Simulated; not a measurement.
Input (wB97M-V/def2-TZVPD):

Input:
```yaml
crystal:
  periodic: [false, false, false]
  atoms:
    - {symbol: S, position_ang: [-0.79407653, -0.02069915, 0.61353267]}
    - {symbol: S, position_ang: [0.79407653, 0.02069915, -0.61353267]}
    - {symbol: H, position_ang: [-1.69423360, 0.00448942, -0.39988276]}
    - {symbol: H, position_ang: [1.69423360, -0.00448942, 0.39988276]}
basis:
  gaussian:
    orbitals: def2-TZVPD
hamiltonian:
  xc: {name: wB97M-V}
total_charge: 1
magnetization: {spin_polarized: true, initial_magnetization: 1}
output: {forces: true}
```

End of the output:

```
integrals: 0.05 GiB planned
694 factors; their error is unknown
integrals: 0.08 GiB planned
188 factors; integrals over basis functions are off by at most 3.6e-5 eV
mean field: 0.62 GiB planned
mean field evaluation 1: about -21693.1736 eV, gradient 1.0e1 eV
mean field evaluation 2: about -21693.6524 eV, gradient 5.6e0 eV
mean field evaluation 4: about -21693.7575 eV, gradient 2.1e-1 eV
mean field evaluation 8: about -21693.7874 eV, gradient 1.5e-2 eV
mean field evaluation 16: about -21693.7874 eV, gradient 7.7e-5 eV
mean field -21693.78740345 eV, -797.2319824994 hartree, gradient 7.7e-5 eV, S^2 0.754524; 0 other end points of the search recorded, 0 dependent functions left out
the calculation of the forces begins
reference -21693.78744139 eV, -797.2319838939 hartree; 17, 16 occupied and 93, 94 virtual orbitals, 694 factors
Total energy: -21693.78744139 eV, -797.2319838939 hartree
Atom 0 at    -0.794077    -0.020699     0.613533 Å, force     0.371650     0.012037    -0.369667 eV/Å
Atom 1 at     0.794077     0.020699    -0.613533 Å, force    -0.371650    -0.012037     0.369667 eV/Å
Atom 2 at    -1.694234     0.004489    -0.399883 Å, force     0.089654    -0.001339     0.059835 eV/Å
Atom 3 at     1.694234    -0.004489     0.399883 Å, force    -0.089654     0.001339    -0.059835 eV/Å
Dipole moment:     0.000000    -0.000000    -0.000000 e Å
```
